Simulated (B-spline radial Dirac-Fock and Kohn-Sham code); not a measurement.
# X-ray form factors of fermium in several charge states

Method: Dirac-Fock orbitals of the configuration average with a finite nucleus. Computed with an atomic code on a B-spline grid.

Configurations: Fm⁸⁵⁺ [Ne] 3s2 3p3; Fm⁸⁸⁺ [Ne] 3s2; Fm⁹¹⁺ [He] 2s2 2p5. The first column is f₀ of Fm⁸⁵⁺, the others are differences from it.

| s (Å⁻¹) | Fm⁸⁵⁺ | Δ Fm⁸⁸⁺ | Δ Fm⁹¹⁺ |
| --- | --- | --- | --- |
| 0 | 15.000 | -3.000 | -6.000 |
| 0.05 | 14.998 | -2.999 | -5.998 |
| 0.1 | 14.992 | -2.996 | -5.993 |
| 0.15 | 14.982 | -2.991 | -5.985 |
| 0.2 | 14.967 | -2.984 | -5.973 |
| 0.25 | 14.949 | -2.975 | -5.958 |
| 0.3 | 14.927 | -2.964 | -5.940 |
| 0.35 | 14.901 | -2.951 | -5.918 |
| 0.4 | 14.871 | -2.936 | -5.893 |
| 0.45 | 14.837 | -2.919 | -5.865 |
| 0.5 | 14.799 | -2.901 | -5.834 |
| 0.6 | 14.712 | -2.858 | -5.763 |
| 0.7 | 14.610 | -2.809 | -5.680 |
| 0.8 | 14.495 | -2.752 | -5.585 |
| 0.9 | 14.366 | -2.690 | -5.480 |
| 1 | 14.225 | -2.621 | -5.365 |
| 1.1 | 14.071 | -2.548 | -5.241 |
| 1.2 | 13.907 | -2.469 | -5.109 |
| 1.4 | 13.549 | -2.300 | -4.822 |
| 1.6 | 13.158 | -2.117 | -4.512 |
